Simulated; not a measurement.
Reactions of C2H9ClHfN2O, SMILES `C[N](C)[Hf]([NH2])([OH])[Cl]`.

Isolated molecules relaxed with PBE0-D4/def2-TZVP; ΔE leaves out vibrations. CCSD(T)/CBS adds triple-zeta CCSD(T) − MP2 to the extrapolated MP2 energy (def2 sets, frozen cores). This one scheme is used for every species. def2 core potentials past Kr. For Ga, Hf outer-core shells are correlated without core-valence functions, which leaves a few kJ/mol of doubt a bond. Scalar relativity is left out up to krypton. One conformer a species, not always the lowest.

```tsv
reaction	CCSD(T)/CBS(def2) (eV)
`C[N](C)[Hf]([NH2])([OH])[Cl]` + H–F → `[NH2][Hf]([OH])([F])[Cl]` + `CNC`	-1.09
`C[N](C)[Hf]([NH2])([OH])[Cl]` + `C#C[SiH](F)OC` → `C#[C][Hf]([OH])([Cl])[N](C)C` + `CO[SiH](N)F`	-0.08
`C[N](C)[Hf]([NH2])([OH])[Cl]` + `CN(C)[Si]N(C)C` → `C[N](C)[Hf]([OH])([Cl])[N](C)C` + `CN(C)[Si]N`	?
`C[N](C)[Hf]([NH2])([OH])[Cl]` + `[OH][Ga]([F])[SH]` → `[NH2][Hf]([OH])([F])[Cl]` + `C[N](C)[Ga]([OH])[SH]`	-0.67
```

Q: Fill in the missing values. (An estimate is asked.)

A: the program gave: `C[N](C)[Hf]([NH2])([OH])[Cl]` + `CN(C)[Si]N(C)C` → `C[N](C)[Hf]([OH])([Cl])[N](C)C` + `CN(C)[Si]N`: -0.18 eV.

Largest T1 diagnostic: 0.015, for `C#[C][Hf]([OH])([Cl])[N](C)C`.

Wall times of runs on species here: PBE0-D4/def2-TZVP vibrational analysis (8 runs), 1.2 s to 3.7 min each. They ran on 2 to 4 threads of various AMD EPYC and Arm Neoverse processors (where recorded), plus one NVIDIA H100 GPU for 2 of the runs. Some shared hosts and GPUs; development build.
